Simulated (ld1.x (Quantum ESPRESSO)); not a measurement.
# Pseudopotential generation for Sc (Z = 21): TM semilocal, PBE, scalar-relativistic.

Input for ld1.x (Quantum ESPRESSO) 7.5:

```
&input
   title='Sc', zed=21., rel=1, dft='PBE', iswitch=3,
   config='[Ar] 3d1.5 4s1.5 4p0',
   nld=3, rlderiv=2.40, eminld=-6.0, emaxld=5.0, deld=0.02
 /
 &inputp
   pseudotype=1, tm=.true., lloc=1,
   nlcc=.true.,
   file_pseudopw='Sc.pp', file_wfcaegen='ae.wfc', file_wfcncgen='nc.wfc'
 /
3
3S  1  0   2.00   0.00  1.05  1.05  0.0
3D  3  2   1.50   0.00  2.20  2.20  0.0
3P  2  1   6.00   0.00  1.80  1.80  0.0
 &test
   configts(1)='3s2 3p6 3d1.5 4s1.5 4p0'
 /
```

Command:

```bash
ld1.x < Sc.in > Sc.out
```

Output (shortened: banner, matrices, multipoles, cross overlaps and the repeated all-electron block are left out):

```
Program LD1 v.7.5
     --------------------------- All-electron run ----------------------------

     Sc
     scalar relativistic calculation

     atomic number is 21.00
     dft =PBE   lsd =0 sic =0 latt =0  beta=0.20 tr2=1.0E-14
     Exchange-correlation= PBE
                           (   1   4   3   4   0   0   0)
     mesh =1173 r(mesh) = 100.03074 a.u. xmin = -7.00 dx = 0.01250
     1 Ry =  13.60569312 eV, c = 137.03599908

     n l     nl                  e(Ry)          e(Ha)          e(eV)
     1 0     1S 1( 2.00)      -323.0720      -161.5360     -4395.6179
     2 0     2S 1( 2.00)       -34.7174       -17.3587      -472.3544
     2 1     2P 1( 6.00)       -28.3936       -14.1968      -386.3149
     3 0     3S 1( 2.00)        -3.9189        -1.9594       -53.3190
     3 1     3P 1( 6.00)        -2.3517        -1.1759       -31.9966
     3 2     3D 1( 1.50)        -0.1531        -0.0765        -2.0825
     4 0     4S 1( 1.50)        -0.2793        -0.1397        -3.8006
     4 1     4P 1( 0.00)        -0.0941        -0.0470        -1.2797

     final scf error:  8.3E-16 reached in  35 iterations

     Etot =   -1528.064948 Ry,    -764.032474 Ha,  -20790.382761 eV

     Ekin =    1539.657914 Ry,     769.828957 Ha,   20948.113090 eV
     Encl =   -3632.319271 Ry,   -1816.159635 Ha,  -49420.221323 eV
     Eh   =     642.474935 Ry,     321.237467 Ha,    8741.316805 eV
     Exc  =     -77.878527 Ry,     -38.939263 Ha,   -1059.591332 eV

     normalization and overlap integrals

     s(1S/1S) =  1.000000  <r> =   0.0730  <r2> =    0.0072  r(max) =   0.0476
     s(2S/2S) =  1.000000  <r> =   0.3435  <r2> =    0.1396  r(max) =   0.2845
     s(2P/2P) =  1.000000  <r> =   0.3076  <r2> =    0.1169  r(max) =   0.2329
     s(3S/3S) =  1.000000  <r> =   1.0790  <r2> =    1.3443  r(max) =   0.9328
     s(3P/3P) =  1.000000  <r> =   1.1769  <r2> =    1.6361  r(max) =   0.9685
     s(3D/3D) =  1.000000  <r> =   2.0989  <r2> =    6.3165  r(max) =   1.1252
     s(4S/4S) =  1.000000  <r> =   3.8522  <r2> =   17.1277  r(max) =   3.2155
     s(4P/4P) =  1.000000  <r> =   5.3669  <r2> =   33.8857  r(max) =   4.2333

     ------------------------ End of All-electron run ------------------------

     --------------------- Generating NC pseudopotential ---------------------

      Generating local pot.: lloc=1, matching radius rcloc =   1.8000

      Computing core charge for nlcc:

       r > 0.56 : true rho core
       r < 0.56 : rho core = a sin(br)/r    a=  18.82  b=   4.77

      Integrated core pseudo-charge :   4.38

      Wfc   3S  rcut= 1.057  Using Troullier-Martins method

      Wfc   3D  rcut= 2.183  Using Troullier-Martins method

     ------------------- End of pseudopotential generation -------------------

     Computing logarithmic derivative in   2.39707
     Computing logarithmic derivative in   2.39707
     Computing the partial wave expansion
     R is outside the sphere for l=    0 j= 0.00
       no projector for channel:   1
     R is outside the sphere for l=    2 j= 0.00

     ---------------------- Testing the pseudopotential ----------------------

     Sc
     scalar relativistic calculation

     atomic number is 21.00   valence charge is 11.00
     dft =PBE   lsd =0 sic =0 latt =0  beta=0.20 tr2=1.0E-14
     mesh =1173 r(mesh) = 100.03074 xmin = -7.00 dx = 0.01250

     n l     nl             e AE (Ry)        e PS (Ry)    De AE-PS (Ry)
     1 0     3S   1( 2.00)       -3.91887       -3.91894        0.00007
     2 1     3P   1( 6.00)       -2.35170       -2.35171        0.00000
     3 2     3D   1( 1.50)       -0.15306       -0.15306        0.00000
     2 0     4S   1( 1.50)       -0.27934       -0.28129        0.00195
     3 1     4P   1( 0.00)       -0.09405       -0.09468        0.00063

     eps = 3.0E-15  iter = 19

     Etot =   -1528.064948 Ry,    -764.032474 Ha,  -20790.382761 eV
     Etotps =  -100.312689 Ry,     -50.156344 Ha,   -1364.823658 eV

     Ekin =      34.910268 Ry,      17.455134 Ha,     474.978397 eV
     Encl =    -190.650412 Ry,     -95.325206 Ha,   -2593.930995 eV
     Ehrt =      73.726340 Ry,      36.863170 Ha,    1003.097951 eV
     Ecxc =     -20.408330 Ry,     -10.204165 Ha,    -277.669472 eV
     (Ecc =      -7.165111 Ry,      -3.582555 Ha,     -97.486299 eV)
     Epseu=       2.109445 Ry,       1.054722 Ha,      28.700460 eV

     ---------------------- End of pseudopotential test ----------------------
```

ld1.x takes every shell without a wave as core, so the model core holds the 4s electrons as well and exchange and correlation see them twice. This cancels in the reference configuration, but the file is broken for other ones, and its errors say nothing about a proper core correction.

Generation and configuration tests took about 1.1 s on one core of a shared server CPU.

Transferability test of the new file with ld1.x, input:

```
&input
   title='Sc', zed=21., rel=1, dft='PBE', iswitch=2,
   config='[Ar] 3d1.5 4s1.5 4p0'
 /
 &test
   file_pseudo='Sc.pp', nconf=8,
   configts(1)='3s2 3p6 3d1.5 4s1.5 4p0',
   configts(2)='3s2 3p6 3d1 4s2 4p0',
   configts(3)='3s2 3p6 3d1 4s1 4p0',
   configts(4)='3s2 3p6 3d1 4s0 4p0',
   configts(5)='3s2 3p6 3d1 4s1 4p1',
   configts(6)='3s2 3p5 3d1 4s2 4p0',
   configts(7)='3s2 3p6 3d0 4s2 4p0',
   configts(8)='3s2 3p6 3d0 4s0 4p0'
 /
```

```bash
ld1.x < Sc.test.in > Sc.test.out
```

Pseudopotential blocks of its output, shortened (energy terms left out):

```
     ---------------------- Testing the pseudopotential ----------------------

     n l     nl             e AE (Ry)        e PS (Ry)    De AE-PS (Ry)
     1 0     3S   1( 2.00)       -3.91887       -3.91894        0.00007
     2 1     3P   1( 6.00)       -2.35170       -2.35171        0.00000
     3 2     3D   1( 1.50)       -0.15306       -0.15306        0.00000
     2 0     4S   1( 1.50)       -0.27934       -0.28129        0.00195
     3 1     4P   1( 0.00)       -0.09405       -0.09468        0.00063

     eps = 6.4E-15  iter = 14

     Etot =   -1528.064948 Ry,    -764.032474 Ha,  -20790.382761 eV
     Etotps =  -100.312690 Ry,     -50.156345 Ha,   -1364.823673 eV

     ---------------------- End of pseudopotential test ----------------------

          ---------------------- Testing the pseudopotential ----------------------

     n l     nl             e AE (Ry)        e PS (Ry)    De AE-PS (Ry)
     1 0     3S   1( 2.00)       -4.04529       -4.04147       -0.00382
     2 1     3P   1( 6.00)       -2.47136       -2.46830       -0.00306
     3 2     3D   1( 1.00)       -0.23765       -0.23402       -0.00362
     2 0     4S   1( 2.00)       -0.30744       -0.30656       -0.00088
     3 1     4P   1( 0.00)       -0.10784       -0.10630       -0.00154

     eps = 4.4E-15  iter = 23

     Etot =   -1528.114898 Ry,    -764.057449 Ha,  -20791.062353 eV
     Etotps =  -100.363759 Ry,     -50.181880 Ha,   -1365.518512 eV
     dEtot_ae =      -0.049949 Ry
     dEtot_ps =      -0.051070 Ry,   Delta E=       0.001121 Ry

     ---------------------- End of pseudopotential test ----------------------

          ---------------------- Testing the pseudopotential ----------------------

     n l     nl             e AE (Ry)        e PS (Ry)    De AE-PS (Ry)
     1 0     3S   1( 2.00)       -4.55962       -4.56702        0.00740  !
     2 1     3P   1( 6.00)       -2.98553       -2.99319        0.00766  !
     3 2     3D   1( 1.00)       -0.73259       -0.74005        0.00746  !
     2 0     4S   1( 1.00)       -0.71496       -0.73592        0.02097  !
     3 1     4P   1( 0.00)       -0.46454       -0.48655        0.02201  !

     eps = 1.1E-16  iter = 15

     Etot =   -1527.608007 Ry,    -763.804003 Ha,  -20784.165754 eV
     Etotps =   -99.847856 Ry,     -49.923928 Ha,   -1358.499285 eV
     dEtot_ae =       0.456942 Ry
     dEtot_ps =       0.464834 Ry,   Delta E=      -0.007892 Ry

     ---------------------- End of pseudopotential test ----------------------

          ---------------------- Testing the pseudopotential ----------------------

     n l     nl             e AE (Ry)        e PS (Ry)    De AE-PS (Ry)
     1 0     3S   1( 2.00)       -5.17445       -5.19005        0.01560  !
     2 1     3P   1( 6.00)       -3.59787       -3.61380        0.01593  !
     3 2     3D   1( 1.00)       -1.31651       -1.33325        0.01674  !
     2 0     4S   1( 0.00)       -1.16788       -1.21686        0.04898  !
     3 1     4P   1( 0.00)       -0.86361       -0.92527        0.06165  !

     eps = 7.4E-17  iter = 12

     Etot =   -1526.669560 Ry,    -763.334780 Ha,  -20771.397535 eV
     Etotps =   -98.874872 Ry,     -49.437436 Ha,   -1345.261164 eV
     dEtot_ae =       1.395388 Ry
     dEtot_ps =       1.437818 Ry,   Delta E=      -0.042430 Ry

     ---------------------- End of pseudopotential test ----------------------

          ---------------------- Testing the pseudopotential ----------------------

     n l     nl             e AE (Ry)        e PS (Ry)    De AE-PS (Ry)
     1 0     3S   1( 2.00)       -4.13995       -4.13433       -0.00561  !
     2 1     3P   1( 6.00)       -2.56557       -2.56063       -0.00494
     3 2     3D   1( 1.00)       -0.32086       -0.31608       -0.00478
     2 0     4S   1( 1.00)       -0.35816       -0.35746       -0.00070
     3 1     4P   1( 1.00)       -0.14936       -0.14515       -0.00421

     eps = 8.3E-15  iter = 15

     Etot =   -1527.910635 Ry,    -763.955318 Ha,  -20788.283225 eV
     Etotps =  -100.157324 Ry,     -50.078662 Ha,   -1362.709817 eV
     dEtot_ae =       0.154313 Ry
     dEtot_ps =       0.155366 Ry,   Delta E=      -0.001053 Ry

     ---------------------- End of pseudopotential test ----------------------

          ---------------------- Testing the pseudopotential ----------------------

     n l     nl             e AE (Ry)        e PS (Ry)    De AE-PS (Ry)
     1 0     3S   1( 2.00)       -5.07379       -5.08258        0.00879  !
     2 1     3P   1( 5.00)       -3.47299       -3.48158        0.00859  !
     3 2     3D   1( 1.00)       -1.12452       -1.11040       -0.01412  !
     2 0     4S   1( 2.00)       -0.84732       -0.85484        0.00752  !
     3 1     4P   1( 0.00)       -0.55672       -0.56457        0.00784  !

     eps = 2.6E-15  iter = 14

     Etot =   -1525.161927 Ry,    -762.580964 Ha,  -20750.885146 eV
     Etotps =   -97.406859 Ry,     -48.703429 Ha,   -1325.287827 eV
     dEtot_ae =       2.903021 Ry
     dEtot_ps =       2.905831 Ry,   Delta E=      -0.002810 Ry

     ---------------------- End of pseudopotential test ----------------------

          ---------------------- Testing the pseudopotential ----------------------

     n l     nl             e AE (Ry)        e PS (Ry)    De AE-PS (Ry)
     1 0     3S   1( 2.00)       -4.96413       -4.94118       -0.02295  !
     2 1     3P   1( 6.00)       -3.36895       -3.34981       -0.01915  !
     3 2     3D   1( 0.00)       -1.04314       -1.01966       -0.02348  !
     2 0     4S   1( 2.00)       -0.83084       -0.83653        0.00569  !
     3 1     4P   1( 0.00)       -0.54780       -0.55419        0.00638  !

     eps = 9.7E-15  iter = 16

     Etot =   -1527.498884 Ry,    -763.749442 Ha,  -20782.681065 eV
     Etotps =   -99.757947 Ry,     -49.878973 Ha,   -1357.276012 eV
     dEtot_ae =       0.566064 Ry
     dEtot_ps =       0.554743 Ry,   Delta E=       0.011321 Ry

     ---------------------- End of pseudopotential test ----------------------

          ---------------------- Testing the pseudopotential ----------------------

     n l     nl             e AE (Ry)        e PS (Ry)    De AE-PS (Ry)
     1 0     3S   1( 2.00)       -6.35247       -6.33680       -0.01567  !
     2 1     3P   1( 6.00)       -4.74819       -4.73684       -0.01135  !
     3 2     3D   1( 0.00)       -2.37412       -2.35399       -0.02013  !
     2 0     4S   1( 0.00)       -1.83203       -1.89992        0.06790  !
     3 1     4P   1( 0.00)       -1.44936       -1.54056        0.09120  !

     eps = 1.3E-15  iter = 14

     Etot =   -1524.841626 Ry,    -762.420813 Ha,  -20746.527220 eV
     Etotps =   -97.045259 Ry,     -48.522630 Ha,   -1320.368019 eV
     dEtot_ae =       3.223323 Ry
     dEtot_ps =       3.267430 Ry,   Delta E=      -0.044108 Ry

     ---------------------- End of pseudopotential test ----------------------
```
